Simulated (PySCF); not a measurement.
Compound: C2H5FSe.
Cartesian coordinates in Å at the PBE0-D3(BJ)/def2-SVP level; atoms count from 1:
```xyz
9
C2H5FSe angstrom
F     -1.9638    0.1343   -0.6552
C     -0.8732    0.2966    0.1626
C      0.2949   -0.4899   -0.3840
Se     1.8669   -0.3828    0.7656
H     -0.6288    1.3720    0.2162
H     -1.1292   -0.0482    1.1785
H      0.5553   -0.1631   -1.4003
H      0.0446   -1.5602   -0.4316
H      2.1362    1.0359    0.4820
```

Theory: delta-SCF UKS SCAN, pcX-2 on the ionised atom, pcseg-1 elsewhere, spin-free X2C (PySCF 2.14.0). These are vertical core ionisation energies against the vacuum level, from separate self-consistent calculations with and without the core hole.

One binding energy is withheld.

| atom(s) | bonded to | level | binding energy (eV) |
| --- | --- | --- | --- |
| C2 | F, C and 2 H | C 1s | 293.28 |
| C3 | C, Se and 2 H | C 1s | 291.54 |
| F1 | C | F 1s | ? |

**Question.** What is the F 1s binding energy of F1?

**Answer.** 692.47 eV (alkyl fluorine).

Lowest listed C 1s: C3, bonded to C, Se and 2 H. Highest, 1.74 eV above it: C2, bonded to F, C and 2 H.

**Question.** Which photon wavelength matches the F 1s of F1 threshold?

**Answer.** λ = hc/E = 12398.42 eV Å / 692.47 eV = 17.905 Å.

No level of selenium is listed. One conformer (not necessarily the lowest) at the PBE0-D3(BJ)/def2-SVP geometry, without solvent, vibrations or thermal averaging.

The PySCF run behind this (9 atoms in its input) took 12 s on one thread (processor not recorded).
